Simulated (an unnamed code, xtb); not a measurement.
**Ligand exchange: C3H6 + B(CH3)2(SH) → C3H6S + BH(CH3)2**

Species: C3H6 `C=CC`, singlet; B(CH3)2(SH), singlet; C3H6S (allyl mercaptan) `C=CCS`, singlet; BH(CH3)2, singlet. The partners trade H for SH: C–H and B–SH bonds give way to C–SH and B–H.

Shapes, held fixed at every level: PBE0-D4/def2-TZVP. Flexible molecules stand in one conformer, not always the lowest. Programs: unnamed code, xtb 6.7.1, xtb 6.7.1 later snapshot. The zero-point and thermal change to 298 K, harmonic and unscaled (PBE0-D4/def2-TZVP), is -6.4 kJ/mol.

```
               level                   kind  ΔH(298 K) (kJ/mol)  less CCSD(T)/CBS estimate
            GFN1-xTB         semi-empirical              +179.1                      +37.0
       HF/def2-TZVPP           Hartree–Fock              +134.4                       -7.7
    SPW92/def2-TZVPP                    LDA              +150.0                       +7.9
r2SCAN-D4/def2-TZVPP               meta-GGA              +147.9                       +5.8
 B3LYP-D4/def2-TZVPP          global hybrid              +141.2                       -0.9
        MP2/def2-SVP    perturbation theory              +157.7                      +15.6
      MP2/def2-TZVPP    perturbation theory              +146.2                       +4.1
    CCSD(T)/def2-SVP  coupled cluster or CI              +155.9                      +13.8
CCSD(T)/CBS estimate  coupled cluster or CI              +142.1                        0.0
```

The highest level, CCSD(T)/CBS estimate, gives ΔH(298 K) = +142.1 kJ/mol; the levels span +134.4 to +179.1. The column of differences is taken from that level and isn't an error. No measured value is set beside it here. The CBS estimate extrapolates MP2 from def2-TZVPP and def2-QZVPP and adds CCSD(T) − MP2 in the triple-zeta set, cores frozen.

Timing: runs on various AMD EPYC, Arm Neoverse and Intel Xeon processors (where recorded). Of these: PBE0-D4/def2-TZVP vibrational analysis in the unnamed code (4 runs, 9 to 11 atoms), 38 s to 2.7 min each on 2 threads. Each time covers all that its run computed. Some hosts were shared, so the times are rough. The unnamed code was a development build.
